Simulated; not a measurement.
Consider the substitution at a C–C bond: `CCC(N)CN` + `BS` → `BSCN` + `CCCN`.

Isolated molecules relaxed with PBE0-D4/def2-TZVP; ΔE leaves out vibrations. CCSD(T)/CBS adds triple-zeta CCSD(T) − MP2 to the extrapolated MP2 energy (def2 sets, frozen cores). This one scheme is used for every species. Functionals use def2-TZVPP. Each species was taken in one conformer, which may not be the lowest.

`CCC(N)CN`:

Cartesian coordinates in Å:
```
C -1.722 -1.498 0.785
C -0.318 -0.925 0.860
C 0.008 0.047 -0.266
N -0.877 1.200 -0.185
C 1.499 0.397 -0.259
N 1.962 1.304 -1.291
H -1.929 -2.153 1.634
H -2.464 -0.698 0.774
H -1.855 -2.084 -0.128
H -0.178 -0.404 1.817
H 0.419 -1.735 0.848
H -0.214 -0.449 -1.222
H -0.741 1.820 -0.973
H -0.685 1.733 0.657
H 1.750 0.837 0.715
H 2.082 -0.528 -0.335
H 1.764 0.935 -2.213
H 1.501 2.202 -1.219
```

`BS`:

Cartesian coordinates in Å:
```
B 0.552 -0.034 0.173
S -1.092 0.605 0.232
H 1.318 0.429 0.960
H 0.864 -0.876 -0.609
H -1.642 -0.123 -0.755
```

`BSCN`:

Z-matrix (Å, degrees):
```
C
S 1 1.823
N 1 1.441 2 111.2
H 1 1.098 2 104.5 3 -125.3
H 1 1.090 2 107.9 3 119.8
B 2 1.757 1 103.7 3 -70.5
H 3 1.013 1 110.6 2 174.3
H 3 1.012 1 111.1 2 -65.6
H 6 1.193 2 116.3 1 178.6
H 6 1.192 2 120.7 1 -2.5
```

`CCCN`:

Z-matrix (Å, degrees):
```
C
C 1 1.519
H 1 1.094 2 111.1
H 1 1.092 2 111.7 3 120.2
H 1 1.094 2 111.1 3 -119.6
C 2 1.523 1 112.8 3 59.8
H 2 1.097 1 109.9 3 -62.0
H 2 1.097 1 109.9 3 -178.5
N 6 1.452 2 116.2 1 180.0
H 6 1.096 2 109.2 1 -57.6
H 6 1.096 2 109.2 1 57.6
H 9 1.013 6 110.3 2 58.8
H 9 1.013 6 110.3 2 -58.7
```

(1) Is it downhill or uphill in electronic energy at CCSD(T)/CBS, and by how much? (An estimate is asked.)

(2) What do these levels give: PBE-D4, B97M-V, PBE0-D4, CAM-B3LYP-D4, ωB97X-V, ωB97M-V, PBE0, CAM-B3LYP, LC-ωPBE, CCSD/def2-SVP, MP2/def2-TZVPP, MP2/def2-QZVPP? (Best estimate.)

Largest T1 diagnostic among the species: 0.015.

Answers

(1) Computed: Uphill: ΔE = +4.8 kcal/mol.

(2) The program gave: PBE-D4 3.2, B97M-V 4.6, PBE0-D4 3.9, CAM-B3LYP-D4 4.6, ωB97X-V 4.6, ωB97M-V 4.8, PBE0 3.2, CAM-B3LYP 3.9, LC-ωPBE 4.1, CCSD/def2-SVP 8.1, MP2/def2-TZVPP 5.2, MP2/def2-QZVPP 4.7 kcal/mol.

Leaving LDA and LC-ωPBE aside and taking each functional with its dispersion term where it has one, the values, not all of them listed here, spread over 1.8 kcal/mol, from BLYP-D4 to ωB97M-V. LDA lies +3.2 kcal/mol from PBE without D4. At CCSD(T), def2-SVP lies +3.5 kcal/mol from the extrapolated value and def2-TZVPP +0.7 kcal/mol. In def2-TZVPP, CCSD(T) changes the Hartree–Fock value by +2.1 kcal/mol (the triples alone add +0.0 kcal/mol) and MP2 changes it by +1.7 kcal/mol.

Wall times of runs on species here (5 to 18 atoms): BLYP-D4/def2-TZVPP single point (4 runs), 0.55 to 2.9 s each on 2 to 4 threads, plus one NVIDIA H100 GPU for one of the runs; CCSD(T)/def2-SVP single point (4 runs), 0.3 to 3.4 s each on 2 to 4 threads, plus one NVIDIA H100 GPU for one of the runs; wB97M-V/def2-TZVPP single point (4 runs), 2.1 to 14 s each on 2 to 4 threads, plus one NVIDIA H100 GPU for one of the runs; PBE0-D4/def2-TZVP vibrational analysis (3 runs), 8 s to 2.4 min each on 2 to 4 threads. They ran on various AMD EPYC and Arm Neoverse processors. The hosts and some GPUs were shared, so the times are rough. The program was a development build.
